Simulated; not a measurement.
Results of a calculation; reference values are marked as such.
Kinetic energies: the exact non-interacting value of the Kohn-Sham orbitals and orbital-free approximations, as 100 (|E| - |E exact|)/|E exact|, negative where the magnitude is too small. Species: Ac3+ [Rn]; Se4+ [Ar] 3d10 4s2. Level of theory: non-relativistic Kohn-Sham, exchange-only PBE, spin-polarised, spherical densities, point nucleus (a radial shooting solver on a logarithmic mesh with Libxc functionals). Every spin shell is full or empty, so the densities are truly spherical. Functionals are evaluated on that one density, not self-consistently.

functional,Ac3+,Se4+
exact (hartree),23719.5,2395.83
Thomas-Fermi,-4.45,-6.03
TF + vW,+29.71,+41.37
TF + vW/9,-0.65,-0.76
LC94,+0.04,-0.01
APBEK,+0.06,+0.07
Thakkar,-0.79,-0.50
LKT,+15.30,+22.35
PG1,+11.92,+17.68
DePristo-Kress,-0.19,-0.11

Time and hardware: of two timed runs behind this, the shorter took 0.25 s of wall time and the longer 0.44 s, on one thread (processor not recorded).
